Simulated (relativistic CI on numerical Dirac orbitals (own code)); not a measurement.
# Calculated levels, Hs LVII

Method of calculation: Dirac-Coulomb-Breit CI, KLI orbitals optimised for each configuration, model QED, unscaled Slater integrals (own radial code, finite nucleus).

Configurations in the expansion (outside the closed core [Ar] 3d10 4p6 4d10): 4s²4f⁶, 4s²4f⁵5s, 4s²4f⁵5p, 4s4f⁷, 4s²4f⁵6s. Levels of other configurations are missing.

```csv
No.,Configuration,Term,J,E (cm⁻¹),%,Lifetime (s),jj configuration (%)
41,4s²4f⁶,³G,5,734299,27,1.29e-05,4f5/2^4 4f7/2^2 (94)
42,4s²4f⁶,³K,6,747932,26,1.78e-05,4f5/2^4 4f7/2^2 (87)
43,4s²4f⁶,³P,1,760838,36,1.61e-05,4f5/2^4 4f7/2^2 (85)
44,4s²4f⁶,³F,2,772917,29,2.01e-05,4f5/2^4 4f7/2^2 (88)
45,4s²4f⁶,³F,3,800665,25,1.15e-06,4f5/2^3 4f7/2^3 (71)
46,4s²4f⁶,⁷F,1,804511,35,6.32e-07,4f5/2^3 4f7/2^3 (90)
47,4s²4f⁶,³D,3,804784,26,2.71e-06,4f5/2^4 4f7/2^2 (67)
48,4s²4f⁶,⁷F,6,805077,29,1.08e-06,4f5/2^3 4f7/2^3 (89)
49,4s²4f⁶,³H,4,816996,20,3.56e-06,4f5/2^4 4f7/2^2 (59)
50,4s²4f⁶,³H,4,822846,33,1.61e-06,4f5/2^3 4f7/2^3 (66)
51,4s²4f⁶,⁷F,5,827103,35,1.29e-06,4f5/2^3 4f7/2^3 (84)
52,4s²4f⁶,³O,10,835824,40,2.67e-06,4f5/2^3 4f7/2^3 (98)
53,4s²4f⁶,⁵L,7,837487,34,1.65e-06,4f5/2^3 4f7/2^3 (95)
54,4s²4f⁶,⁷F,2,841024,22,1.03e-06,4f5/2^3 4f7/2^3 (87)
55,4s²4f⁶,⁵L,8,845816,46,1.93e-06,4f5/2^3 4f7/2^3 (95)
56,4s²4f⁶,⁵L,9,849088,46,3.47e-06,4f5/2^3 4f7/2^3 (95)
57,4s²4f⁶,⁵G,6,851872,33,1.26e-05,4f5/2^4 4f7/2^2 (83)
58,4s²4f⁶,⁵D,3,859082,31,1.42e-06,4f5/2^3 4f7/2^3 (94)
59,4s²4f⁶,³O,11,859782,62,6.15e-06,4f5/2^3 4f7/2^3 (100)
60,4s²4f⁶,³F,2,860964,30,6.61e-06,4f5/2^4 4f7/2^2 (71)
61,4s²4f⁶,¹Q,12,864917,51,2.42e-01,4f5/2^3 4f7/2^3 (100)
62,4s²4f⁶,³F,4,868620,27,1.80e-06,4f5/2^3 4f7/2^3 (85)
63,4s²4f⁶,⁵H,6,869398,27,1.92e-06,4f5/2^3 4f7/2^3 (93)
64,4s²4f⁶,³I,5,870388,25,1.31e-06,4f5/2^3 4f7/2^3 (95)
65,4s²4f⁶,⁵H,5,873409,28,1.70e-06,4f5/2^3 4f7/2^3 (98)
66,4s²4f⁶,³F,4,877368,30,7.09e-06,4f5/2^4 4f7/2^2 (77)
67,4s²4f⁶,³P,0,879246,37,1.23e-06,4f5/2^3 4f7/2^3 (76)
68,4s²4f⁶,³M,8,879339,32,2.94e-06,4f5/2^3 4f7/2^3 (94)
69,4s²4f⁶,³K,7,882324,42,2.89e-06,4f5/2^3 4f7/2^3 (99)
70,4s²4f⁶,³N,9,883307,31,2.15e-06,4f5/2^3 4f7/2^3 (99)
```

Energies count from the lowest computed level; lifetimes are radiative, by E1, M1, E2, M2 decay to levels of this space only. Filled j subshells are mostly left out of the jj labels.

The mean weight of the leading LS term, summed over parents, in these 30 levels is 33 %, and that of the leading jj configuration (from the same eigenvectors) 87 %, so jj coupling describes them better and the LS labels are nominal.

At this charge energies of transitions that change n are usually good to better than 1 %, and those within a shell (Δn = 0) to a few per cent.

LS names give the leading component of a level, which can be under half, so a name can repeat, a term be missing and a line seem to break the LS rules.

Time and hardware: the calculation behind this took 1.8 s of wall time on one thread (processor not recorded).
